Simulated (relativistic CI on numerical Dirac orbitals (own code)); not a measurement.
## Forbidden transitions in Fl⁶⁴⁺

Calculated at this level of theory: Dirac-Coulomb-Breit CI, KLI orbitals optimised for each configuration, QED by a radiative potential, unscaled Slater integrals (own radial code, finite nucleus).

Configuration list (outside the closed core [Ar] 3d10): 4s²4p⁶4d¹⁰4f⁴, 4s²4p⁶4d¹⁰4f³5s, 4s²4p⁵4d¹⁰4f⁵, 4s²4p⁶4d¹⁰4f²5s², 4s4p⁶4d¹⁰4f⁵, 4s²4p⁶4d¹⁰4f²5s5p, 4s²4p⁶4d¹⁰4f³5d, 4s²4p⁶4d⁹4f³5s², 4s²4p⁶4d¹⁰4f²5p², 4s²4p⁶4d¹⁰4f³6s. Levels of other configurations are missing.

| λ vac (nm) | Lower | Upper | Type | A (s⁻¹) | E lower (cm⁻¹) | E upper (cm⁻¹) |
| --- | --- | --- | --- | --- | --- | --- |
| 16.277 | 4s²4p⁶4d¹⁰4f⁴ ³H4 [1] | 4s²4p⁶4d¹⁰4f⁴ ³H5 [20] | M1 | 4.52e+04 | 0 | 614371 |
| 19.624 | 4s²4p⁶4d¹⁰4f⁴ ³H4 [1] | 4s²4p⁶4d¹⁰4f⁴ ³F4 [15] | M1 | 5.26e+04 | 0 | 509570 |
| 21.278 | 4s²4p⁶4d¹⁰4f⁴ ³H4 [1] | 4s²4p⁶4d¹⁰4f⁴ ³I5 [14] | M1 | 7.86e+04 | 0 | 469959 |
| 22.929 | 4s²4p⁶4d¹⁰4f⁴ ⁵I5 [4] | 4s²4p⁶4d¹⁰4f⁴ ³H4 [25] | M1 | 3.88e+05 | 346500 | 782628 |
| 24.038 | 4s²4p⁶4d¹⁰4f⁴ ³H4 [1] | 4s²4p⁶4d¹⁰4f⁴ ³G3 [10] | M1 | 3.93e+05 | 0 | 416005 |
| 24.912 | 4s²4p⁶4d¹⁰4f⁴ ⁵I4 [5] | 4s²4p⁶4d¹⁰4f⁴ ³H4 [25] | M1 | 1.39e+06 | 381208 | 782628 |
| 26.104 | 4s²4p⁶4d¹⁰4f⁴ ³F2 [2] | 4s²4p⁶4d¹⁰4f⁴ ³P2 [13] | M1 | 2.09e+05 | 64117 | 447196 |
| 26.232 | 4s²4p⁶4d¹⁰4f⁴ ³H4 [1] | 4s²4p⁶4d¹⁰4f⁴ ⁵I4 [5] | M1 | 1.03e+06 | 0 | 381208 |
| 26.379 | 4s²4p⁶4d¹⁰4f⁴ ⁵I5 [4] | 4s²4p⁶4d¹⁰4f⁴ ⁵I6 [22] | M1 | 2.19e+06 | 346500 | 725592 |
| 27.264 | 4s²4p⁶4d¹⁰4f⁴ ³F2 [2] | 4s²4p⁶4d¹⁰4f⁴ ³F3 [12] | M1 | 1.31e+06 | 64117 | 430899 |
| 27.276 | 4s²4p⁶4d¹⁰4f⁴ ³G3 [10] | 4s²4p⁶4d¹⁰4f⁴ ³H4 [25] | M1 | 5.32e+05 | 416005 | 782628 |
| 27.663 | 4s²4p⁶4d¹⁰4f⁴ ³L7 [8] | 4s²4p⁶4d¹⁰4f⁴ ³M8 [24] | M1 | 3.72e+05 | 410325 | 771812 |
| 27.962 | 4s²4p⁶4d¹⁰4f⁴ ³M8 [9] | 4s²4p⁶4d¹⁰4f⁴ ³M8 [24] | M1 | 7.92e+05 | 414188 | 771812 |
| 28.008 | 4s²4p⁶4d¹⁰4f⁴ ³F2 [2] | 4s²4p⁶4d¹⁰4f⁴ ⁵G2 [11] | M1 | 5.86e+05 | 64117 | 421156 |
| 28.187 | 4s²4p⁶4d¹⁰4f⁴ ³K6 [7] | 4s²4p⁶4d¹⁰4f⁴ ⁵I7 [23] | M1 | 7.62e+05 | 404713 | 759491 |
| 28.640 | 4s²4p⁶4d¹⁰4f⁴ ³L7 [8] | 4s²4p⁶4d¹⁰4f⁴ ⁵I7 [23] | M1 | 5.04e+05 | 410325 | 759491 |
| 28.860 | 4s²4p⁶4d¹⁰4f⁴ ³H4 [1] | 4s²4p⁶4d¹⁰4f⁴ ⁵I5 [4] | M1 | 1.35e+06 | 0 | 346500 |
| 29.829 | 4s²4p⁶4d¹⁰4f⁴ ³F2 [2] | 4s²4p⁶4d¹⁰4f⁴ ⁵F1 [6] | M1 | 6.72e+05 | 64117 | 399366 |
| 29.934 | 4s²4p⁶4d¹⁰4f⁴ ³P0 [3] | 4s²4p⁶4d¹⁰4f⁴ ⁵D1 [16] | M1 | 8.82e+05 | 209014 | 543081 |
| 31.164 | 4s²4p⁶4d¹⁰4f⁴ ³K6 [7] | 4s²4p⁶4d¹⁰4f⁴ ⁵I6 [22] | M1 | 2.06e+05 | 404713 | 725592 |

Terms are leading LS components. Brackets give the number of a level in order of energy, since labels repeat. The list gives strong lines, with weight on those to low levels, among the lowest 200 of 2929 levels, so that lines to higher ones, which can be the strongest, are missing. Levels whose partners in the same complex of configurations lie outside the list can be far off, and so can their lines. Rates are taken at the computed energies, electric ones in the length gauge.

At this charge energies of transitions that change n are usually good to better than 1 %, and those within a shell (Δn = 0) to a few per cent.

LS names give the leading component of a level, which can be under half, so a name can repeat, a term be missing and a line seem to break the LS rules.

Run time: the run behind this needed 1.8 s (wall time) on one thread (processor not recorded).
